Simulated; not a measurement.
Reactions of `CC(C)C=N`.

Gas-phase electronic energies from the program, PBE0-D4/def2-TZVP geometries. CCSD(T)/CBS is the MP2 limit (def2-TZVPP, def2-QZVPP) plus CCSD(T) − MP2 in def2-TZVPP, frozen cores. This one scheme is used for every species, atoms too. Functionals use def2-TZVPP. No spin–orbit coupling; open shells (•) take unrestricted orbitals. Spin–orbit coupling would lower the free atoms: a little for C. Elements past krypton have def2 core potentials. For Hf outer-core shells are correlated without core-valence functions, so the limit isn't a true one: a few kJ/mol of doubt a bond, and 10 to 20 or more in all where bonds break to atoms. One conformer a species, not always the lowest.

```tsv
reaction	CCSD(T)/CBS(def2) (kJ/mol)
`CC(C)C=N` → `NCC1CC1`	56
`CC(C)C=N` → `C=CN(C)C`	59
`CC(C)C=N` → `CN1CCC1`	87
`CC(C)C=N` + `[NH2][Hf]([F])([Cl])[Cl]` → `CC(C)[NH][Hf]([F])([Cl])[Cl]` + `C=N`	39
`CC(C)C=N` + `OCS` → `N=CSCO` + `CCC`	?
`CC(C)C=N` → 4 C• + 9 H• + N•	?
`CC(C)C=N` → `C=CNCC`	?
`CC(C)C=N` → `CC(C)=CN`	2
`CC(C)C=N` → `C1CCNC1`	-9
`CC(C)C=N` → `CC1CCN1`	62
```

Q: Fill in the missing values. (Best estimate.)

A: The calculation gave: `CC(C)C=N` + `OCS` → `N=CSCO` + `CCC`: -16.6 kJ/mol; `CC(C)C=N` → 4 C• + 9 H• + N•: +5556.6 kJ/mol; `CC(C)C=N` → `C=CNCC`: +36.9 kJ/mol.

Largest T1 diagnostic: 0.014, for `[NH2][Hf]([F])([Cl])[Cl]`.

Wall times of runs on species here: CCSD(T)/def2-TZVPP single point (14 runs), 2.5 s to 5 min each. They ran on 2 to 4 threads of various AMD EPYC, Arm Neoverse and Intel Xeon processors (where recorded), plus one NVIDIA H100 GPU for 2 of the runs. Some shared hosts and GPUs; development build.
